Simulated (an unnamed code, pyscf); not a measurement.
`[C]1=[N][CH2]1` [doublet] → `[CH2][C]#[N]` [doublet], a ring opening on the doublet surface: C–N broken, none formed. Optimised with ωB97X-D3(BJ)/def2-SVP in PySCF. Wave-function energies: unnamed code, frozen core, RHF or UHF references. In kJ/mol, from the reactant's lowest minimum found.

```tsv
level	barrier	reaction energy
ωB97M-D3(BJ)/def2-TZVP	17.60	-209.82
PBE/def2-TZVP	15.00	-207.29
CCSD(T)/cc-pV(D+d)Z	9.03	-217.92
CCSDT(Q)/cc-pV(D+d)Z	(withheld)	(withheld)
CCSD(T)/cc-pV(T+d)Z	12.10	-215.49
CCSD(T)/cc-pV(Q+d)Z	(withheld)	-213.68
```

Question: Some entries are withheld; supply them.

Answer: 
- CCSDT(Q)/cc-pV(D+d)Z, barrier: 5.65
- CCSDT(Q)/cc-pV(D+d)Z, reaction energy: -218.91
- CCSD(T)/cc-pV(Q+d)Z, barrier: 13.09

In cc-pV(D+d)Z, going from CCSD(T) to CCSDT(Q) shifts the barrier by -3.37 and the reaction energy by -0.99 kJ/mol. With HF in the quadruple-zeta basis and the correlation energy extrapolated as X⁻³ from X = 3, 4, CCSD(T) gives 13.44 and -213.24; adding the double-zeta shift gives ΔE‡ = 10.07 and ΔE = -214.23 kJ/mol, without core correlation, relativity or geometry relaxation at these levels. This is the saddle that the search found; another between the same sides may lie lower. A UHF reference is spin-contaminated (<S²> up to 1.06).
